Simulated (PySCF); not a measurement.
# Simulated characterisation data

[PySCF 2.14: shieldings: GIAO PBE0/pcSseg-1; geometry: GFN2-xTB; no solvent; equivalent nuclei averaged; no relativistic terms; single conformer]

References, each an isolated molecule treated in the same way: ¹H (σref 31.72), ¹³C (σref 186.93) against TMS. Splittings of carbon signals by F and P are missing where no couplings were computed. Where no couplings were computed, multiplicities follow the n + 1 count of equivalent neighbours, and m marks all less simple cases (inequivalent or close neighbours, rings, F or P nearby). Shifts are as computed. Against solution values, carbons near 30 ppm lie about +3 ppm off and those near 130 ppm about +5 ppm. Of 1309 compounds with measured shifts, 239 miss one by over three times the rms of a fit or turn the order of signals round; such compounds aren't used in these exercises.

Compound 1 (C4H7F3OSi). ¹H NMR (600 MHz, computed): δ 6.72 (m, 1H), 4.26 (m, 1H), 3.49 (s, 3H), 3.46 (m, 1H), 3.03 (m, 1H). ¹³C{¹H} NMR (computed): δ 119.5 (CH), 89.0 (C), 73.0 (CH), 63.1 (CH3). Structure: SMILES C([C@]1(F)[C@H](OC)[SiH2]1)(F)F.

Compound 2 (C6H14O2Si). ¹H NMR (600 MHz, computed): δ 4.53 (m, 1H), 4.02 (m, 1H), 3.99 (m, 1H), 3.94 (s, 3H), 3.05 (m, 1H), 0.89 (m, 1H), 0.80 (m, 1H), 0.68 (m, 1H), 0.34 (m, 1H), 0.19 (m, 3H). ¹³C{¹H} NMR (computed): δ 109.2 (CH), 64.7 (CH3), 62.0 (CH), 10.3 (CH2), 9.1 (CH2), -11.4 (CH3). Structure: SMILES CO[C@H](OC1CC1)[SiH2]C.

Of two timed runs behind this (PBE0/pcSseg-1 NMR shielding; inputs of 16 to 23 atoms), the shorter took 59 s of wall time and the longer 88 s, on one thread of Arm Neoverse N1. The hosts were shared, so the times are rough.
